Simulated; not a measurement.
Reactions of CH3Cl2Sc, SMILES `[CH3][Sc]([Cl])[Cl]`.

Program: an electronic-structure code. Geometries: PBE0-D4/def2-TZVP. ΔE: electronic, gas phase. CCSD(T)/CBS adds triple-zeta CCSD(T) − MP2 to the extrapolated MP2 energy (def2 sets, frozen cores). This one scheme is used for every species. Functionals use def2-TZVPP. For Sc outer-core shells are correlated without core-valence functions, which leaves a few kJ/mol of doubt a bond. Scalar relativity is left out up to krypton. One conformer a species, not always the lowest.

| reaction | B2PLYP (kcal/mol) | RPA@PBE/def2-TZVPP (kcal/mol) | LDA (SPW92) (kcal/mol) | MP2/CBS(def2) (kcal/mol) |
| --- | --- | --- | --- | --- |
| `[CH3][Sc]([Cl])[Cl]` + H–F → `[F][Sc]([Cl])[Cl]` + CH₄ | -61.7 | -58.2 | -59.5 | -56.8 |
| `[CH3][Sc]([Cl])[Cl]` + H₂O → `[OH][Sc]([Cl])[Cl]` + CH₄ | -50.9 | -48.2 | -49.2 | -48.4 |
| `[CH3][Sc]([Cl])[Cl]` + silanol → `[CH3][Sc]([Cl])[O][SiH3]` + HCl | 3.4 | 2.0 | 3.7 | 2.9 |
| `[CH3][Sc]([Cl])[Cl]` + CH₄ → `[CH3][Sc]([CH3])[Cl]` + HCl | 60.5 | 57.4 | 57.5 | 59.2 |
| `[CH3][Sc]([Cl])[Cl]` + HCl → `[Cl][Sc]([Cl])[Cl]` + CH₄ | -57.6 | -54.7 | -55.0 | -56.2 |
| `[CH3][Sc]([Cl])[Cl]` + NH₃ → `[NH2][Sc]([Cl])[Cl]` + CH₄ | -34.0 | -32.7 | -33.2 | -32.2 |
| `[CH3][Sc]([Cl])[Cl]` + CH₃OH → `C[O][Sc]([Cl])[Cl]` + CH₄ | -53.9 | -51.3 | -52.6 | -52.6 |
| `[CH3][Sc]([Cl])[Cl]` + H–F → `[CH3][Sc]([F])[Cl]` + HCl | -3.4 | -3.0 | -4.1 | 0.0 |
| `[CH3][Sc]([Cl])[Cl]` + silanol → `[SiH3][O][Sc]([Cl])[Cl]` + CH₄ | -55.9 | -54.2 | -52.7 | -55.1 |

(1) Give the CCSD(T)/CBS values in the same order. (An estimate is asked.)

Largest T1 diagnostic: 0.015, for `[F][Sc]([Cl])[Cl]`.

## Answers

(1) The program gave: -56.7, -47.5, 2.6, 58.0, -55.1, -31.6, -51.3, -0.9, -54.4 kcal/mol.

Wall times of runs on species here (2 to 11 atoms): PBE0-D4/def2-TZVPP single point (17 runs), 0.15 to 5.5 s each on 2 to 4 threads, plus one NVIDIA H100 GPU for one of the runs; PBE0-D4/def2-TZVP vibrational analysis (17 runs), 0.8 s to 2.9 min each on 2 to 4 threads, plus one NVIDIA H100 GPU for one of the runs. They ran on various AMD EPYC and Arm Neoverse processors (where recorded). Some hosts and some GPUs were shared, and the program was a development build.
